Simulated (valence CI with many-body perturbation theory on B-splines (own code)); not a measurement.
## Forbidden lines of Ac⁶⁷⁺

Computed by relativistic CI+MBPT: four valence electrons over a frozen Dirac-Fock core [Ar], a basis of 9 s, 9 p, 10 d, 8 f, 5 g, 3 h, 1 i functions for each j, with the one-electron correlation potential Σ1 (screened to all orders), the two-electron term Σ2, the three-electron term Σ3, Breit, model QED; selected single and double excitations, second order for the rest (own B-spline code, finite nucleus).

The last digits are not significant, and no measured levels were compared; by estimate large intervals hold to a few tenths of a per cent, small ones and those within an open d or f shell to about a per cent. The list stops below the first excitations out of the core. Only levels of the ground parity were solved; by the run's estimate the other parity begins above the list, which can be wrong where configurations are misplaced.

Lines 1 to 5 of 5 in falling wavelength, among levels below 2498800 cm⁻¹, chosen from the decays that carry over 1 % of a level's rate. Wavelengths and rates use the calculated energies. Electric multipoles are in the length gauge, E1 and E2 with the static RPA response of the core. S is in atomic units (e²a₀⁴ for E2 and M2, e²a₀⁶ for E3), for M1 in squared Bohr magnetons. Weak lines are less certain than strong ones. Lines between different terms over intervals too small for the method are left out, as are lines whose strength nearly cancels.

Levels are named by their leading jj configuration (3d3/2^4 stands for four electrons in 3d with j = 3/2), which in mixed levels can hold well under half, so a name can repeat and another be missing.

```csv
λ vac (Å),Upper,Lower,Type,A (s⁻¹),S (a.u.)
3317,(3d3/2^3 3d5/2) J=3,(3d3/2^3 3d5/2) J=2,M1,2.44e+02,2.32e+00
1237,(3d3/2^3 3d5/2) J=3,(3d3/2^3 3d5/2) J=4,M1,3.54e+03,1.74e+00
616.7,(3d3/2^3 3d5/2) J=2,(3d3/2^3 3d5/2) J=1,M1,4.34e+04,1.89e+00
76.11,(3d3/2^3 3d5/2) J=1,(3d3/2^4) J=0,M1,5.17e+07,2.53e+00
67.75,(3d3/2^3 3d5/2) J=2,(3d3/2^4) J=0,E2,2.02e+04,1.29e-04
```

Timing: the calculation behind this took 1.9 min on one thread of Arm Neoverse N1. The host was shared with other jobs, which can slow a run.
